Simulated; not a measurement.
Species: SiICl, charge 0, singlet. The singlet is the ground state, as in other dihalosilylenes. SiICl (SMILES Cl[Si]I).
B3LYP-D3(BJ)/def2-TZVP minimum from the program:
```xyz
3

Si     0.5988     0.6915     1.2475
Cl     1.3418     2.1464    -0.0572
I     -0.5886    -0.8711    -0.3112
```
Charge 0, spin multiplicity 1.

Total energies in def2-SVP, 18 correlated electrons, 19 frozen orbitals. UHF or UKS for unpaired electrons; spin-orbit terms are left out. Correlated methods leave the cores frozen (noble-gas shells, and filled d and f shells in the p block). Past Kr the def2 sets carry scalar-relativistic core potentials. Spin-orbit terms, left out, reach several kcal/mol for Br and I, and more for heavier atoms. The restricted determinant of ClISi (Cl[Si]I, singlet) is unstable towards broken spin symmetry in at least one set run.

| method | program | energy (Eh) | minus CCSDTQ (mEh) |
|---|---|---|---|
| HF | unnamed code | -1044.90043 | 348.33 |
| MP2 | unnamed code | -1045.20499 | 43.76 |
| CCSD | unnamed code | -1045.23681 | 11.95 |
| CCSD(T) | unnamed code | -1045.24688 | 1.88 |
| CCSDT(Q) | unnamed code | -1045.24879 | -0.03 |
| CCSDTQ | unnamed code | -1045.24876 | 0.00 |

Rough core times of the program's runs on a shared machine: CCSD(T) under 20 s, CCSDT(Q) 50 s, CCSDTQ 90 min.
